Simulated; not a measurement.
Ideal-gas functions of AlBH5NS, SMILES `B[S][AlH][NH2]` at 600 K and 1 bar, from a frequency run at PBE0-D4/def2-TZVP.

Molar mass 88.91 g/mol, point group Cs (symmetry number 1), electronic degeneracy 1, moments of inertia 59.908, 175.102, 235.01 u Å². Harmonic wavenumbers (cm⁻¹, unscaled): 48, 176, 204, 276, 366, 413, 450, 516, 567, 734, 809, 824, 852, 948, 1214, 1559, 1962, 2591, 2683, 3612, 3706.

Use S(trans) = R[1.5 ln M + 2.5 ln T − 1.1517]; rotational temperatures θ = 24.2544 K / I; S(rot) = R[ln(√π/σ · √(T³/θAθBθC)) + 1.5]; for each mode x = 1.438777 ν̃/T, S = R[x/(eˣ − 1) − ln(1 − e⁻ˣ)] and H = RT x/(eˣ − 1); 1 cm⁻¹ = 0.0119627 kJ/mol; R = 8.31446 J/(mol·K).

Problem. By hand: the entropy, in J/(mol·K).

Solution. Translation 179.4. Rotation: θ = 0.4049, 0.1385, 0.1032 K, giving 118.4. Vibration, mode by mode: 26.29, 15.55, 14.34, 11.90, 9.66, 8.73, 8.07, 7.05, 6.37, 4.61, 4.00, 3.88, 3.68, 3.07, 1.86, 0.96, 0.43, 0.12, 0.10, 0.01, 0.01, in all 130.7. Electronic 0.0. Sum 428.5 J/(mol·K).

Problem. By hand: H − E and G − E in kJ/mol, counted from the electronic energy.

Solution. Zero-point energy ½ × 24510 × 0.0119627 = 146.6; thermal vibration 39.3; translation, rotation and pV give 4 RT = 20.0. H − E = 205.9 kJ/mol, and G − E = 205.9 − 600 × 428.5/1000 = -51.2 kJ/mol.

Vibration gives 31 % of the entropy, 26.3 J/(mol·K) of it from the mode under 150 cm⁻¹: soft modes count most, and the harmonic formula is weakest for them. The sum counts one conformer and one mirror image; others add a mixing term.

Wall-clock times of runs on this molecule (9 atoms): PBE0-D4/def2-TZVP relaxation, 63 s; PBE0-D4/def2-TZVP vibrational analysis, 2 min. They ran on 2 threads of Arm Neoverse V2. The hosts were shared with other jobs. The program was a development build.
